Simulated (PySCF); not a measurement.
## Checking a proposed structure

A compound C4H5FNP gives the data below (simulated from a calculation) and was assigned the structure `Cc1[nH]c(F)cp1`.

13C{1H} NMR (computed): δ 195.4 (C), 145.7 (C), 116.2 (CH), 18.9 (CH3).

1H NMR (400 MHz, computed): δ 8.07 (br s, 1H), 6.64 (m, 1H), 2.54 (m, 3H).

Equivalent nuclei averaged, one computed conformer, non-relativistic Hamiltonian, no solvent model. GIAO PBE0/pcSseg-1 shieldings; geometry from GFN2-xTB; PySCF.

δ = σ(ref) − σ, references computed at the same level: TMS for 1H, 13C.

Question: Compare with the shifts computed for the proposed structure, pairing carbons in order of shift.

Answer: Structure with atom numbers: `[CH3:1][c:2]1[nH:3][c:4]([F:5])[cH:6][p:7]1` (H(Xn): hydrogen on atom n).

| atom | computed for proposal | given list | difference |
| --- | --- | --- | --- |
| C2 | 164.2 | 195.4 | -31.2 |
| C4 | 155.9 | 145.7 | +10.2 |
| C6 | 105.8 | 116.2 | -10.4 |
| C1 | 19.7 | 18.9 | +0.8 |

The rms difference is 17.2 ppm and the largest -31.2 ppm at C2 (substituted aromatic carbon next to a ring nitrogen). The proposal doesn't fit.

Question: Which isomer fits?

Answer: SMILES Cc1c[nH]c(F)p1.

1. δC 195.4: aromatic carbon bearing fluorine; the electronegative substituent deshields the carbon that carries it.
2. δC 145.7: substituted aromatic carbon.
3. δC 116.2: aromatic CH next to a ring nitrogen.
4. δH 8.07: hydrogen on a pyrrole-type ring nitrogen; exchangeable; this is the value without hydrogen bonding to other molecules.

This is the structure that produced the data.

OH/NH shifts are gas-phase values; hydrogen bonding in solution moves them, usually downfield. Splittings by 19F and 31P in the carbon and heteronuclear signals aren't shown, as no couplings were computed. Shifts are as computed. Against solution values, carbons near 30 ppm lie about +3 ppm off and those near 130 ppm about +5 ppm. Of 1211 compounds with measured shifts, 218 miss one by over three times the rms of a fit or turn the order of signals round; such compounds aren't used in these exercises. Multiplicities follow the n + 1 count of equivalent neighbours, as no J values were calculated; m marks all less simple cases, F and P coupling included.

Run times: of two timed runs behind this (PBE0/pcSseg-1 NMR shielding; inputs of 12 atoms), the shorter took 51 s of wall time and the longer 58 s, on one thread (processor not recorded).
